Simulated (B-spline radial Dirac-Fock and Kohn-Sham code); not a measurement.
## X-ray lines that fill the M3 vacancy in Md³⁺

System: the Md³⁺ ion, [Rn] 5f12, inside a Watson sphere of charge -3 and radius 2.4 Å (a model of the Madelung potential; inside it an electron's potential energy is raised by 18.0 eV).

Input file task.json (cfg lists n, l and occupation; rrms is the nuclear radius in fm):

```json
{"items": [{
  "Z": 101,
  "q": 3,
  "cfg": [[1, 0, 2], [2, 0, 2], [2, 1, 6], [3, 0, 2], [3, 1, 6], [3, 2, 10], [4, 0, 2], [4, 1, 6], [4, 2, 10], [4, 3, 14], [5, 0, 2], [5, 1, 6], [5, 2, 10], [5, 3, 12], [6, 0, 2], [6, 1, 6]],
  "A": 258,
  "rrms": 5.8921,
  "watson": [-3, 2.4],
  "do": ["binding", "quiet", "decay"],
  "holes": ["K", "L1", "L2", "L3", "M1", "M2", "M3", "M4", "M5", "N1", "N2", "N3", "N4", "N5", "N6", "N7"]
}]}
```

Command: `python xray_run.py task.json out`

Level of theory: one-electron (LDA, Dirac) transition rates at Dirac-Fock energies; a B-spline atomic structure program.

| line | multipole | energy (eV) | width (meV) | share (%) |
| --- | --- | --- | --- | --- |
| M3-M4 | E1 | 671.0 | 0.195 | 0.0795 |
| M3-M5 | E1 | 943.7 | 5.29 | 2.15 |
| M3-N1 | E1 | 3532.6 | 39.5 | 16.1 |
| M3-N2 | E2 | 3736.3 | 0.150 | 0.0609 |
| M3-N3 | E2 | 4134.0 | 0.129 | 0.0525 |
| M3-N4 | E1 | 4452.8 | 17.8 | 7.25 |
| Mγ | E1 | 4523.0 | 130 | 53.0 |
| M3-N6 | E2 | – | 0.395 | 0.161 |
| M3-N7 | E2 | – | 2.35 | 0.959 |
| M3-O1 | E1 | 5087.5 | 10.6 | 4.33 |
| M3-O3 | E2 | 5275.5 | 0.0391 | 0.0159 |
| M3-O4 | E1 | 5402.9 | 4.31 | 1.75 |
| M3-O5 | E1 | 5418.2 | 32.3 | 13.1 |
| M3-P1 | E1 | 5499.2 | 2.18 | 0.888 |
| M3-O7 | E2 | 5561.0 | 0.191 | 0.0780 |

The listed lines hold 100.0 % of the radiative rate. A dash stands for an energy that rests on an unreliable hole state. The radiative width is 0.245 eV in the length form and 0.245 eV in the velocity form; the two differ because the transition energies are not eigenvalue differences of the potential that gave the orbitals.

Values without a named source are computed, but for edge energies of neutral atoms, which are taken from tables.
